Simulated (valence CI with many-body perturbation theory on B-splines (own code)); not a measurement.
Results of a calculation; reference values are marked as such.
Sensitivity of CI+MBPT for Mt⁵⁺

Method: valence CI with perturbative core correlation (CI+MBPT): four valence electrons over a frozen Dirac-Fock core [Rn] 5f14, a basis of 6 s, 6 p, 5 d, 5 f, 1 g functions for each j, with the one-electron correlation potential Σ1 (screened to all orders), the two-electron term Σ2, the three-electron term Σ3, Breit, model QED; selected single and double excitations, second order for the rest, scaled by the run's own slope (own B-spline code, finite nucleus).

No measured levels were compared; by estimate terms of the open shell hold to 2 to 4 % of their energy, and close levels can change places; different configurations can be misplaced against each other by 1,000 to 8,000 cm⁻¹. Only levels of the ground parity were solved; by the run's estimate the other parity begins above the list, which can be wrong where configurations are misplaced. The start configuration was taken from a lighter ion of the sequence.

The reference run has the lowest level (6d3/2^4) J=0 and an ionisation energy of 67.0438 eV. Its largest variational space holds 10000 state functions.

Levels are named by their leading jj configuration (3d3/2^4 stands for four electrons in 3d with j = 3/2), which in mixed levels can hold well under half, so a name can repeat and another be missing. Letters in brackets count levels of one name in rising energy.

Changed runs:
A. size limit of the variational space 10000 → 6000; cutoff of virtual states (hartree) 23762 → 4000
B. size limit of the variational space 10000 → 3000; second order for the rest on → off
C. natural orbitals for correlation on → off; averaging of valence orbitals over low configurations on → off
D. closed core [Rn] 5f14 → [Rn] 5f14 6d1 (bad on purpose)

Excitation energies of the reference run in cm⁻¹, and shifts in cm⁻¹:

```
                    Level  Reference        A         B        C
      (6d3/2^3 6d5/2) J=1      15964     -2.0      +136     -379
      (6d3/2^3 6d5/2) J=2      24520     -2.5      +289     -124
      (6d3/2^3 6d5/2) J=4      27124     -2.5      +397     +531
      (6d3/2^3 6d5/2) J=3      28462     -2.6      +371     +194
    (6d3/2^2 6d5/2^2) J=0      39605     -4.0      +4.6     -216
(6d3/2^2 6d5/2^2) J=2 [a]      41528     -3.8      +377     +364
(6d3/2^2 6d5/2^2) J=4 [a]      42749     -4.3      +296     +196
(6d3/2^2 6d5/2^2) J=3 [a]      44108     -4.3      +406     +408
    (6d3/2^2 6d5/2^2) J=1      44160     -2.8      +227     -188
         (6d3/2^3 7s) J=2      48254     -2.8      +503     +106
    (6d3/2^2 6d5/2^2) J=5      48442     -4.3      +319     +801
         (6d3/2^3 7s) J=1      50430     -2.4      +240     -187
   Ionisation energy (eV)    67.0438  -0.0007  -0.00048  -0.0597
```

Run D: It gave no result: the perturbation theory needs a core of closed shells. The program said: "the core must hold closed shells only".

Time and hardware: 4 of the runs behind this took 61 to 71 s of wall time each, on one thread of Arm Neoverse V2. The hosts were shared with other jobs, which can slow a run.
